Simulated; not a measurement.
Reactions of `O=COCO`.

Calculated with an electronic-structure code (gas phase, PBE0-D4/def2-TZVP geometries, no zero-point term in ΔE). CCSD(T)/CBS adds triple-zeta CCSD(T) − MP2 to the extrapolated MP2 energy (def2 sets, frozen cores). This one scheme is used for every species. DFT in def2-TZVPP. One conformer a species, not always the lowest.

```tsv
reaction	ωB97M-V (eV)	HF/CBS(def2) (eV)
`O=COCO` + `OBS` → `OBSCO` + `O=CO`	0.01	0.12
`O=COCO` + `BN` → `BNCO` + `O=CO`	0.02	0.02
`O=COCO` + `OC[SiH2]O` → `O=CO[SiH2]CO` + `OCO`	0.12	0.04
`O=COCO` + H–F → `O=CF` + `OCO`	0.33	0.25
```

Problem. Give the CCSD(T)/CBS values in the same order. (Best estimate.)

Solution. The program gave: -0.01, 0.00, 0.12, 0.41 eV.

Largest T1 diagnostic: 0.016, for `O=CO`.

Wall-clock times of runs on species here: PBE0-D4/def2-TZVP vibrational analysis (8 runs), 1.2 s to 4.2 min each. They ran on 2 to 4 threads of various AMD EPYC, Arm Neoverse and Intel Xeon processors (where recorded). Some shared hosts; development build.
